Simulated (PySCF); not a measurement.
Input for PySCF:
```python
from pyscf import gto, scf, dft

mol = gto.M(
    atom='''
C    -1.021797    0.004419   -0.058021
Cl    0.547970   -0.002370    0.031115
H    -1.757894    1.226034   -0.106429
H    -1.596681   -0.930351   -0.085580
''',
    basis='6-31g',
    charge=1,
    spin=0,
    verbose=4,
)

mf = dft.RKS(mol)
mf.xc = 'b3lyp'
mf.kernel()
```

The molecule is the CH2Cl+ cation as a closed-shell singlet, with one C–H bond (to the first H) stretched by a factor of 1.3, so this isn't its equilibrium geometry.

What does this run give for the total energy, HOMO-LUMO gap, number of basis functions, HOMO energy?


- total energy: -499.0280 Eh
- HOMO-LUMO gap: 4.89 eV
- number of basis functions: 26
- HOMO energy: -16.26 eV
